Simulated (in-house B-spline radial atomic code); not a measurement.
Bk⁸⁺: [Xe] 4f14 5d10 (5f7/2)5 6s2 (6p1/2)2 (6p3/2)1 (10g9/2)1 (an excited or competing configuration)

Level of theory: Dirac-Hartree-Fock, average of the jj configuration, Fermi nucleus of rms radius 5.81532 fm; calculated with a B-spline radial code for spherical atoms.

Screening seen three ways: the hydrogenic charge with the same mean radius, Z_r = [3n² - l(l+1)]/(2<r>), the one with the same energy, Z_e = n√(-2ε), and Slater's rules. Values are occupation-weighted means over j. An effective charge above Z reflects the relativistic contraction of the inner shells.

```csv
shell,electrons,ε (eV),<r> (bohr),Z_r,Z_e,Slater
1s,2,-132690,0.0126,119.03,98.76,96.70
2s,2,-25604,0.05201,115.37,86.76,92.85
2p,6,-21381,0.0491,101.84,79.28,92.85
3s,2,-6764.6,0.1356,99.52,66.89,85.75
3p,6,-5573,0.1401,89.22,60.72,85.75
3d,10,-4412,0.1296,81.03,54.02,75.85
4s,2,-1924.6,0.2934,81.81,47.57,69.25
4p,6,-1524.5,0.3153,72.95,42.34,69.25
4d,10,-1087.3,0.3287,63.88,35.76,57.85
4f,14,-665.03,0.3211,56.06,27.97,46.45
5s,2,-556.26,0.6037,62.11,31.97,39.35
5p,6,-424.28,0.6735,54.19,27.92,39.35
5d,10,-271.24,0.7771,44.39,22.32,25.85
6s,2,-183.04,1.236,43.70,22.01,16.05
6p,3,-150.12,1.374,38.58,19.93,16.05
5f,5,-137.41,1,31.49,15.89,17.60
10g,1,-11.743,14.41,9.72,9.29,-
```

The least bound orbital is 10g9/2 at -11.74 eV, and it is also the most diffuse (<r> = 14.41 bohr).

For the 1s electron the small component carries 14.4 % of the norm, the zero-frequency Breit interaction raises the level by 616.2 eV, self-energy by 435.9 eV, and vacuum polarisation lowers it by 117.9 eV.

The density falls to 0.001 bohr⁻³ at 2.769 bohr; Σ<r²> = 265.97 bohr² gives, by the non-relativistic formula and without the paramagnetism of open shells, a Langevin diamagnetic susceptibility of -210.6×10⁻⁶ cm³/mol.

The calculation behind this took 2 s of wall time on one thread (processor not recorded).
